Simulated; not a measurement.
C2H5GeNO can be A, `N=[C]1[CH2][GeH]1[OH]`, or B, `[OH][GeH2][C]1=CN1`.

Gas-phase electronic energies from the program, PBE0-D4/def2-TZVP geometries. CCSD(T)/CBS adds triple-zeta CCSD(T) − MP2 to the extrapolated MP2 energy (def2 sets, frozen cores). Functionals use def2-TZVPP. For Ge outer-core shells are correlated without core-valence functions, which leaves a few kJ/mol of doubt a bond. Scalar relativity is left out up to krypton. Each species was taken in one conformer, which may not be the lowest.

**Question.** Which isomer does CCSD(T)/CBS put lower? Give the gap. (An estimate is asked.)

**Answer.** The program gave: A, by 29.0 kcal/mol.

**Question.** Give E(B) − E(A) in kcal/mol with PBE-D4, HF/def2-TZVPP, r2SCAN-D4, MP2/def2-TZVPP, ωB97M-V, CCSD(T)/def2-TZVPP, PBE0-D4. (Estimate.)

**Answer.** The program gave: PBE-D4 32.5, HF/def2-TZVPP 26.0, r2SCAN-D4 32.0, MP2/def2-TZVPP 28.1, ωB97M-V 29.3, CCSD(T)/def2-TZVPP 28.6, PBE0-D4 31.2. None reverses the order clearly.

Largest T1 diagnostic: 0.013.

From PBE to PBE0 (25 % exact exchange), in def2-TZVPP and without D4, E(B) − E(A) moves by −1.2 kcal/mol. In def2-TZVPP, CCSD(T) changes the Hartree–Fock value by +2.6 kcal/mol (the triples alone add +0.5 kcal/mol) and MP2 changes it by +2.2 kcal/mol.

Wall-clock times of runs on species here (10 atoms): PBE-D4/def2-TZVPP single point (2 runs), 2 to 2.5 s each; CCSD(T)/def2-TZVPP single point (2 runs), 2.6 to 3.6 min each. They ran on 4 threads of Arm Neoverse V1 or Arm Neoverse V2. The hosts were shared, so the times are rough. The program was a development build.
